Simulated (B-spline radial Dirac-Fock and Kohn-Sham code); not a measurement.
M3 emission of Cm⁺

System: the Cm⁺ ion, [Rn] 5f7 7s2.

Input of the calculation (task.json; shells as n, l, electrons):

```json
{"items": [{
  "Z": 96,
  "q": 1,
  "cfg": [[1, 0, 2], [2, 0, 2], [2, 1, 6], [3, 0, 2], [3, 1, 6], [3, 2, 10], [4, 0, 2], [4, 1, 6], [4, 2, 10], [4, 3, 14], [5, 0, 2], [5, 1, 6], [5, 2, 10], [5, 3, 7], [6, 0, 2], [6, 1, 6], [7, 0, 2]],
  "A": 247,
  "rrms": 5.8153,
  "do": ["binding", "quiet", "decay"],
  "holes": ["K", "L1", "L2", "L3", "M1", "M2", "M3", "M4", "M5", "N1", "N2", "N3", "N4", "N5", "N6", "N7"]
}]}
```

Command: `python xray_run.py task.json out`

Calculated with a radial B-spline solver, using one-electron (LDA, Dirac) transition rates at Dirac-Fock energies.

```tsv
line	multipole	energy (eV)	rate (s⁻¹)	share (%)
M3-M4	E1	619.8	2.67e+11	0.0970
M3-M5	E1	834.8	6.31e+12	2.29
M3-N1	E1	3155.2	4.29e+13	15.6
M3-N2	E2	3337.9	1.54e+11	0.0558
M3-N3	E2	3633.4	1.31e+11	0.0473
M3-N4	E1	3922.5	2.01e+13	7.29
M3-N5	E1	3976.0	1.49e+14	54.1
M3-N6	E2	4358.5	4.00e+11	0.145
M3-N7	E2	4372.5	2.38e+12	0.863
M3-O1	E1	4457.3	1.12e+13	4.08
M3-O4	E1	4717.5	4.62e+12	1.67
M3-O5	E1	4728.4	3.51e+13	12.7
M3-P1	E1	4791.7	2.33e+12	0.847
M3-O7	E2	4846.5	1.02e+11	0.0371
M3-Q1	E1	4852.4	3.70e+11	0.134
```

The listed lines hold 100.0 % of the radiative rate. The radiative width is 0.181 eV in the length form and 0.181 eV in the velocity form; the two differ because the transition energies are not eigenvalue differences of the potential that gave the orbitals.
